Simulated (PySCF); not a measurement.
**Worked example: oscillator strength and radiative lifetime**

Ga(H)2(Cl)(OH2) (ClGaH₄O), SMILES O.[Cl][GaH2] (of its parts, which are bonded in the computed structure), neutral, multiplicity 1.

The structure is a stationary point at ωB97X-D3(BJ)/def2-SVP.

TDA-PBE0/def2-SVPD (PySCF 2.14.0) puts the first singlet state with f over 0.02 at 7.03 eV (vertical), with the transition dipole (-0.114, -0.514, -0.273) in atomic units.

Question: Find the oscillator strength, the wavelength and the radiative lifetime that this transition would have in vacuum if emission retraced absorption.

Answer: 
|μ|² = 0.3517 au, so |μ| = 1.51 D. ΔE = 7.03/27.211 = 0.2583 hartree. f = (2/3) ΔE |μ|² = 0.061 (the program prints 0.061).
λ = 1239.84/7.03 = 176 nm; ν = 56701 cm⁻¹.
Einstein's coefficient A = 0.6670 ν² f s⁻¹ (ν in cm⁻¹) = 1.3e8 s⁻¹, so τ = 1/A = 7.7 ns. This state is S3; the lower singlets have f = 0.002, 0.018. The figure is the radiative limit of this one transition; relaxation, internal conversion, crossing to triplets and a medium change what is measured.
